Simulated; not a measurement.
Ga3+, 28 electrons, occupied as [Ar] 3d10.

All-electron calculation, scalar-relativistic Kohn-Sham, exchange-only r2SCAN, spin-polarised, spherical densities, finite nucleus; meta-GGA in the generalised Kohn-Sham scheme; Fermi nuclear charge, rms radius 3.9973 fm. Program: a radial shooting solver on a logarithmic mesh with Libxc functionals.

Energy parts (hartree):
part                   energy
total             -1940.74257
kinetic            1975.09800
electron-nucleus  -4645.49142
Hartree             803.29426
exchange            -73.64341

Orbitals (lengths in bohr, moments of r in powers of bohr; r(max) is where P^2 peaks; r(90%) holds 90 % of the orbital's charge):
| orbital | occ. | eigenvalue (hartree) | r(max) | <r^4> | r(90%) |
|---|---|---|---|---|---|
| 1s | 2 | -378.2890 | 0.03179 | 0.00002607 | 0.0869 |
| 2s | 2 | -48.02178 | 0.1822 | 0.005417 | 0.336 |
| 2p | 6 | -41.88006 | 0.1465 | 0.004009 | 0.311 |
| 3s | 2 | -6.82907 | 0.5642 | 0.3865 | 0.975 |
| 3p | 6 | -4.94418 | 0.5676 | 0.5102 | 1.04 |
| 3d | 10 | -1.89597 | 0.5368 | 1.491 | 1.34 |

The highest occupied level is 3d at -51.592 eV. For comparison, the ionisation energy in NIST's Atomic Spectra Database is 63.24 eV (measured). In exact Kohn-Sham theory the highest level is minus the ionisation energy, but local and semilocal functionals leave it too shallow, through self-interaction and a potential that decays too fast; potentials with the right tail come closer. The density falls to 0.001 e/bohr^3 at r = 2.57 bohr. The electron density at the nucleus is 2.851e+04 e/bohr^3 (large components only).

Time and hardware: the run behind this took 0.09 s of wall time on one thread (processor not recorded).
